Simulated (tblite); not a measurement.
C₄H₈ClNSi.
SMILES with atom numbers: `[N:1]#[C:2][CH2:3][C@@H:4]([SiH3:5])[CH2:6][Cl:7]` (hydrogens: H8, H9 on C3; H10 on C4; H11, H12, H13 on Si5; H14, H15 on C6)

The geometry is computed with GFN2-xTB (gas phase).

What internal coordinates does the optimisation give?

| bond | length (Å) | order |
| --- | --- | --- |
| N1≡C2 | 1.144 | triple |
| C2–C3 | 1.439 | single |
| C3–C4 | 1.537 | single |
| C4–Si5 | 1.921 | single |
| C4–C6 | 1.514 | single |
| C6–Cl7 | 1.797 | single |
| C3–H8 | 1.093 | single |
| C3–H9 | 1.096 | single |
| C4–H10 | 1.095 | single |
| Si5–H11, Si5–H12, Si5–H13 | 1.461 | single |
| C6–H14 | 1.090 | single |
| C6–H15 | 1.089 | single |

Bonds in one row agree within 0.01 Å and their mean is given. Orders are formal, as drawn. A selection of angles:
| angle | degrees |
| --- | --- |
| N1–C2–C3 | 179.0 |
| C2–C3–C4 | 111.7 |
| C2–C3–H8 | 108.5 |
| C2–C3–H9 | 107.9 |
| C4–C3–H8 | 110.2 |
| C4–C3–H9 | 110.0 |
| H8–C3–H9 | 108.4 |
| C3–C4–Si5 | 111.8 |
| C3–C4–C6 | 110.7 |
| C3–C4–H10 | 107.0 |
| Si5–C4–C6 | 110.6 |
| Si5–C4–H10 | 108.6 |
| C6–C4–H10 | 108.0 |
| C4–Si5–H11 | 109.6 |
| C4–Si5–H12 | 106.7 |
| H11–Si5–H12 | 111.3 |
| C4–C6–Cl7 | 111.5 |
| C4–C6–H14 | 111.5 |
| C4–C6–H15 | 111.6 |
| Cl7–C6–H14 | 106.2 |
| Cl7–C6–H15 | 106.0 |
| H14–C6–H15 | 109.8 |

Dihedral angles: C2–C3–C4–Si5 -61° (synclinal); C3–C4–C6–Cl7 63° (synclinal).

The 3 C–C bonds span 1.439 Å (C2–C3, drawn single) to 1.537 Å (C3–C4, drawn single), a spread of 0.098 Å. Of the pairs four or more bonds apart, C2···H14 is among the closest relative to their van der Waals radii: 2.63 Å, 91 % of the sum of Bondi's values. Si5 (SiH3 silicon) is tetrahedral (angles from 106.7° to 111.3°).

Point group: C1 (no symmetry element, even within 0.4 Å). Its GFN2-xTB frequencies are all real (lowest 48 cm⁻¹). One conformer, not necessarily the lowest. 3 starts were optimised and ended at 0.00, 0.38 and 1.31 kcal/mol (GFN2-xTB); the lowest of these is shown.

Wall times with 15 atoms in the input: GFN2-xTB geometry optimisation, 0.69 s; GFN2-xTB harmonic vibrations run, 0.85 s. They ran on one thread of Arm Neoverse N1. Each time covers all that its run computed. The hosts were shared with other jobs, which can slow a run.
